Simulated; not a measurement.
Exchange energies: the exact (Fock) value of the Kohn-Sham orbitals and density-functional approximations, in hartree. Species: Lu+ [Xe] 4f14 6s2; N [He] 2s2 2p3; Cd [Kr] 4d10 5s2; F2+ [He] 2s2 2p3; Br2+ [Ar] 3d10 4s2 4p3. All-electron calculation, non-relativistic Kohn-Sham, exchange-only B88, spin-polarised, spherical densities, point nucleus. Program: a radial shooting solver on a logarithmic mesh with Libxc functionals. Every spin shell is full or empty, so the densities are truly spherical. Functionals are evaluated on that one density, not self-consistently.

functional,Lu+,N,Cd,F2+,Br2+
exact,-282.217,-6.56478,-148.732,-9.18448,-88.9732
LDA,-271.47,-5.8746,-141.46,-8.2431,-84.022
B88,-283.08,-6.5687,-148.83,-9.1691,-89.078
RPBE,-282.27,-6.5976,-148.46,-9.2001,-88.888
PW86,-281.95,-6.6201,-148.55,-9.2299,-89.065
OPTX,-287.79,-6.5702,-150.55,-9.1782,-89.789
WC,-281.01,-6.4192,-147.50,-8.9702,-88.141
AM05,-272.10,-6.0000,-141.97,-8.4072,-84.439
TPSS,-281.73,-6.5997,-148.39,-9.2107,-88.933
MS2,-280.97,-6.5990,-147.93,-9.2095,-88.635
MVS,-282.82,-6.5581,-148.87,-9.1576,-89.035

Time and hardware: 5 timed runs behind this took 0.14 to 0.43 s of wall time each (median 0.27 s), on one thread (processor not recorded).
